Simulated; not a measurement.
These are the eigenvalues of the occupied orbitals of an atom or ion with whole-number occupations (Ry). Method: scalar-relativistic Kohn-Sham, LDA (Slater exchange, Perdew-Wang correlation), spin-polarised, spherical densities, finite nucleus; Fermi nuclear charge, rms radius of each element as measured or else 0.836 A^(1/3) + 0.57 fm; computed with a radial shooting solver on a logarithmic mesh with Libxc functionals.

1s up: -9452.731
1s down: -9452.731
2s up: -1797.438
2s down: -1797.434
2p up: -1471.714
2p down: -1471.711
3s up: -460.3956
3s down: -460.3360
3p up: -370.8637
3p down: -370.8019
3d up: -297.8727
3d down: -297.8225
4s up: -120.4774
4s down: -120.4331
4p up: -91.26160
4p down: -91.22046
4d up: -63.53236
4d down: -63.48711
4f up: -34.77421
4f down: -34.71115
5s up: -27.70078
5s down: -27.50495
5p up: -18.45508
5p down: -18.21079
5d up: -9.18658
5d down: -8.90111
6s up: -4.41996
6s down: -4.15396
6p up: -2.18301
6p down: -1.98584
5f up: -0.80354
7s up: -0.46481
7s down: -0.41072
7p up: -0.16255

Which element is it, and in what charge state? The configuration may be excited. Open shells, if any, are filled with parallel spins first.

Answer. Z = 96, curium, charge 0: Cm in [Rn] 5f7 7s2 7p1. The list shows which subshells hold electrons but not how many an open one holds; the 1s level, -4726.4 hartree, gives Z - s = 97.2 by -(Z - s)^2/2, which with screening and relativity narrows Z to a few neighbours, and the depths of the outer levels then fix element, charge and occupations together.

Time and hardware: the calculation behind this took 0.22 s (wall time) on one thread (processor not recorded).
